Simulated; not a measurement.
Reactions of CH$_{6}$BGa, SMILES `[BH2][GaH][CH3]`.

Calculated with an electronic-structure code (gas phase, PBE0-D4/def2-TZVP geometries, no zero-point term in ΔE). CCSD(T)/CBS is the MP2 limit (def2-TZVPP, def2-QZVPP) plus CCSD(T) − MP2 in def2-TZVPP, frozen cores. This one scheme is used for every species, atoms too. Functionals use def2-TZVPP. Open shells (•) are unrestricted, without spin–orbit coupling. Spin–orbit coupling would lower the free atoms: a little for B, C; clearly for Ga. For Ga, Ge outer-core shells are correlated without core-valence functions, so the limit isn't a true one: a few kJ/mol of doubt a bond, and 10 to 20 or more in all where bonds break to atoms. Scalar relativity is left out up to krypton. One conformer a species, not always the lowest.

```tsv
reaction	ωB97M-V (eV)	r2SCAN-D4 (eV)	CCSD(T)/CBS(def2) (eV)
`[BH2][GaH][CH3]` → B• + C• + Ga• + 6 H•	28.97	29.14	28.97
`[BH2][GaH][CH3]` + `SS` → `[CH3][GaH][S]S` + BH₃	-1.17	-1.16	-1.19
`[BH2][GaH][CH3]` + `BNC` → `BN(B)C` + `[CH3][GaH2]`	-1.19	-1.11	-1.14
`[BH2][GaH][CH3]` + H–F → `[CH3][GaH][F]` + BH₃	-1.26	-1.24	-1.16
`[BH2][GaH][CH3]` + `OCF` → `[CH3][GaH][O]CF` + BH₃	-0.93	-0.90	-0.92
`[BH2][GaH][CH3]` + `[OH][Ge][Cl]` → `C[O][Ge][Cl]` + `[BH2][GaH2]`	0.87	0.87	0.93
`[BH2][GaH][CH3]` + `[OH][Al]([Cl])[Cl]` → `B[O][Al]([Cl])[Cl]` + `[CH3][GaH2]`	-1.61	-1.57	-1.53
`[BH2][GaH][CH3]` + H–F → `[BH2][GaH][F]` + CH₄	-1.26	-1.29	-1.15
`[BH2][GaH][CH3]` + H₂S → `[CH3][GaH][SH]` + BH₃	-1.22	-1.21	-1.22
`[BH2][GaH][CH3]` + `CCO` → `[BH2][GaH][O]CC` + CH₄	-0.88	-0.92	-0.89
```

Largest T1 diagnostic: 0.015, for `C[O][Ge][Cl]`.

Wall-clock times of runs on species here (2 to 13 atoms): PBE0-D4/def2-TZVPP single point (22 runs), 0.15 to 5.5 s each on 2 to 4 threads, plus one NVIDIA H100 GPU for one of the runs; PBE0-D4/def2-TZVP vibrational analysis (19 runs), 1.2 s to 2.4 min each on 2 to 4 threads. They ran on various AMD EPYC and Arm Neoverse processors (where recorded). Some hosts and some GPUs were shared with other jobs. The program was a development build.
